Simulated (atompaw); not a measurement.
# Pseudopotential generation for Ra (Z = 88): PAW (atompaw), PBE, scalar-relativistic.

```
Element                 : radium
Generator               : atompaw 4.2.0.5
Type                    : PAW
Functional              : PBE
Relativity              : scalar-relativistic
Frozen core             : [Xe] 4f14 5d10 6s2
Valence charge          : 8
Reference configuration : 6p6 6d0 7s2 7p0
Partial waves           : 7s (bound); 7s channel at 1.2 Ry; 6p (bound); 7p (bound, empty); 6d (bound, empty); 6d channel at 1.2 Ry
Local potential         : ultrasoft scheme with l = 3 at 0 Ry, radius 2.85 bohr
Core correction         : smooth core density matched at 1.75 bohr
Augmentation charge     : besselshape compensation charge, radius 3.00 bohr; PAW radius 3.00 bohr; waves and projectors: bloechl
```

All-electron outer shells of the reference configuration (PBE, scalar-relativistic, ld1.x):

| shell | level (eV) | outermost node (bohr) | outermost maximum (bohr) |
| --- | --- | --- | --- |
| 5d | -69.20 | 0.46 | 0.88 |
| 6s | -34.97 | 0.86 | 1.53 |
| 6p | -16.58 | 0.98 | 1.84 |
| 7s | -3.28 | 2.00 | 4.10 |
| 6d | -1.31 | 1.22 | 3.03 |
| 7p | -1.01 | 2.56 | 5.74 |

Estimate the cutoffs (Ry, on a coarse ladder) from which the occupation-weighted sum of valence levels, in a spherical-Bessel basis at the reference potential, stays within 10 and 1 mRy of its value at 400 Ry.

15 Ry and 21 Ry.

Does the potential have ghost states?

Ghost state, extra bound levels that the all-electron valence spectrum of the same l lacks: s at -32.2 eV. A true bound ghost makes a file unfit for plane-wave use. The logarithmic derivative shows an extra or strongly shifted pseudo pole above the reference energy (d near 0.74 Ry).

Is the overlap operator S = 1 + Σ q|β⟩⟨β| positive definite (Bessel basis up to 400 Ry)?

Barely: its lowest eigenvalue is 0.022 (s channel).

Which valence shell sets the plane-wave cutoff?

6p: its level needs 15 Ry to come within 1 mRy, against 8 Ry for 7s.

Cost: the atompaw run behind this needed 11 s (wall time) on one thread (processor not recorded).
